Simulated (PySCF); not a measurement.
PySCF 2.14 output of an unrestricted M06-L calculation on a single atom or ion in aug-cc-pVQZ-DK3, with the spin-free X2C one-electron Hamiltonian (Gaussian nucleus):

```
SCF conv_tol = 1e-09
number electrons alpha = 42  beta = 40
    Y. Zhao and D. G. Truhlar.,  J. Chem. Phys. 125, 194101 (2006)
    Y. Zhao and D. G. Truhlar.,  J. Chem. Phys. 125, 194101 (2006)
    Y. Zhao and D. G. Truhlar.,  Theor. Chem. Acc. 120, 215 (2008)
cycle= 1 E= -22193.4257384018  delta_E= -0.00619  |g|= 0.0218  |ddm|= 1.69
cycle= 2 E= -22193.4258129836  delta_E= -7.46e-05  |g|= 0.016  |ddm|= 0.435
cycle= 3 E= -22193.4258601118  delta_E= -4.71e-05  |g|= 0.000852  |ddm|= 0.119
cycle= 4 E= -22193.4258604775  delta_E= -3.66e-07  |g|= 0.000164  |ddm|= 0.0234
cycle= 5 E= -22193.4258604987  delta_E= -2.12e-08  |g|= 1.31e-05  |ddm|= 0.00933
cycle= 6 E= -22193.4258604988  delta_E= -1.35e-10  |g|= 1.99e-06  |ddm|= 0.000446
converged SCF energy = -22193.4258604988  <S^2> = 2.0009601  2S+1 = 3.00064
```

The run itself started from symmetry-adapted Hartree-Fock orbitals and held the occupation by maximum overlap, on a logarithmic radial grid, so the iterations belong to that start.

Q: Which element, charge and spin multiplicity is this?

A: Po(2+) (polonium, charge +2), multiplicity 3; the state was [Xe] 4f14 5d10 6s2 6p2, high-spin 3P determinant.

Spin-orbit coupling is strong in this species (close to jj coupling), so the high-spin LS determinant is a model state, not a physical level.
